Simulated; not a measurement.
Born–Oppenheimer molecular dynamics of C2H6ClFOSi (12 atoms, charge 0, multiplicity 1). It starts at the highest image of a converged band. Of that band: The profile has 2 maxima (images 2, 5) with wells between them (image 3): this band takes more than one step, which may be the mechanism or a detour left from its start path. Neighbouring images differ by up to 2.9 eV, so the band resolves the path poorly. A vibrational analysis at the climbing image gives one clearly imaginary mode, 851i cm⁻¹: a first-order saddle point.

Computed with RKS PBE-D4/def2-SVP.

```json
{"ensemble": "NVE (velocity Verlet)", "time step": "0.5 fs", "steps asked": "200", "starting velocities drawn for": "300 K", "seed": "9171"}
```

First frame:

```xyz
12
Properties=species:S:1:pos:R:3
C 1.144 0.270 -1.565
Si 0.399 0.380 0.138
F -0.874 1.482 0.142
Cl 1.812 1.279 1.406
C -0.502 -1.127 0.680
O -1.833 -0.524 1.589
H 1.634 1.222 -1.851
H 1.912 -0.530 -1.585
H 0.361 0.015 -2.305
H -0.049 -1.837 1.396
H -2.058 -1.094 0.749
H -1.870 0.410 1.240
```

(1) How far do the bonds stretch over the last three quarters of this one trajectory? (Pairs bonded in most of those frames.)

Results:

(1) 
| bond | mean (Å) | spread (Å) | shortest | longest |
| --- | --- | --- | --- | --- |
| C1–Si2 | 1.871 | 0.038 | 1.82 | 1.93 |
| C1–H7 | 1.110 | 0.035 | 1.05 | 1.17 |
| C1–H8 | 1.111 | 0.023 | 1.07 | 1.16 |
| C1–H9 | 1.111 | 0.017 | 1.08 | 1.15 |
| Si2–F3 | 1.720 | 0.026 | 1.68 | 1.77 |
| Si2–Cl4 | 2.114 | 0.013 | 2.10 | 2.14 |
| Si2–C5 | 1.828 | 0.017 | 1.80 | 1.86 |
| C5–O6 | 1.606 | 0.055 | 1.51 | 1.70 |
| C5–H10 | 1.106 | 0.012 | 1.09 | 1.13 |
| O6–H11 | 0.980 | 0.017 | 0.95 | 1.01 |
| O6–H12 | 1.012 | 0.012 | 0.99 | 1.04 |

Mean temperature of the second half: 183 K. The conserved energy stayed within 0.16 meV per atom of its start (net change 0.11 meV per atom), so the integration is sound. A run of 0.1 ps of so small a system gives no equilibrium averages. The orbitals stay closed-shell, which can raise the energy where a bond breaks towards radicals; this wasn't checked here.

Run time: 9.6 min on 2 threads of Intel(R) Xeon(R) Platinum 8259CL CPU @ 2.50GHz (Skylake/Cascade Lake) (shared host), peak memory 0.2 GiB.
